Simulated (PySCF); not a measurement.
C6H8F2O2.
Atom-mapped SMILES: `[CH3:1][O:2][C@@:3]1([F:4])[CH2:5][O:6][CH:7]=[C:8]1[CH2:9][F:10]`

Probes without a nucleus sit at each ring's centroid and 1 Å off its mean plane on both sides; NICS is minus the shielding there, NICSzz its component along the normal. Level: GIAO PBE0/pcSseg-1 (PySCF, non-relativistic, gas phase) on the GFN2-xTB geometry, one conformer.

Ring bond lengths (Å), with Mayer bond orders in brackets: C3–C5 1.547 (0.98), C5–O6 1.420 (0.90), O6–C7 1.352 (1.02), C7–C8 1.331 (1.78), C8–C3 1.507 (0.96).

Question: Give the NICS values of each ring in ppm.

Answer: 
| ring | type | NICS(0) | NICS(1), two faces | NICS(1)zz, two faces | rms pucker (Å) | centre to ring atoms, mean (Å) |
| --- | --- | --- | --- | --- | --- | --- |
| C3–C5–O6–C7–C8 | 5-membered ring with O; formal bonds 1 double, 4 single | -4.3 | -3.3 / -2.7 | -3.8 / -3.1 | 0.01 | 1.22 |

Question: What can be read from them?

Answer: 
- C3–C5–O6–C7–C8: mean NICS(1)zz -3.5 ppm, shielded. C3, C5 have four or more neighbours, so the value isn't read as a sign of a π ring current.

Question: What is the mean of the two in-plane components of NICS at the second NICS(1) probe listed for ring C3–C5–O6–C7–C8, 1 Å off the ring?

Answer: The isotropic value is a third of the trace: (3 × -2.7 − (-3.1))/2 = -2.5 ppm.

Question: Give the inner angles of the rings and the Hirshfeld charges of the ring atoms.

Answer: 
- C3–C5–O6–C7–C8: C3 101.6° (+0.159 e), C5 106.9° (-0.006 e), O6 108.1° (-0.117 e), C7 115.3° (+0.032 e), C8 108.1° (-0.073 e); sum 540.0° against 540° for a flat convex ring.

Question: How shielded are the nuclei of the rings and their hydrogens (means over atoms taken as equivalent)?

Answer: 
```
  atoms                      environment  σ isotropic (ppm)
     C3                   sp3 C–F carbon               56.5
     C5       sp3 carbon bound to oxygen              107.9
     O6              cyclic ether oxygen              210.4
     C7    vinylic carbon bearing oxygen               32.1
     C8  fully substituted alkene carbon               68.1
H on C5               methylene hydrogen              27.10
H on C5               methylene hydrogen              27.20
H on C7                 vinylic hydrogen              25.09
```

Hardware: an Arm Neoverse V2 with one thread, shared host with 192 logical CPUs at a one-minute load of 134. Cost: 42 s, 0.93 GiB resident at most. This is the whole shielding run at PBE0/pcSseg-1, SCF included.

Conformer computed: `[CH3:1][O:2][C@@:3]1([F:4])[CH2:5][O:6][CH:7]=[C:8]1[CH2:9][F:10]`: C1–O2–C3–F4 -57°, C7–C8–C9–F10 5°.
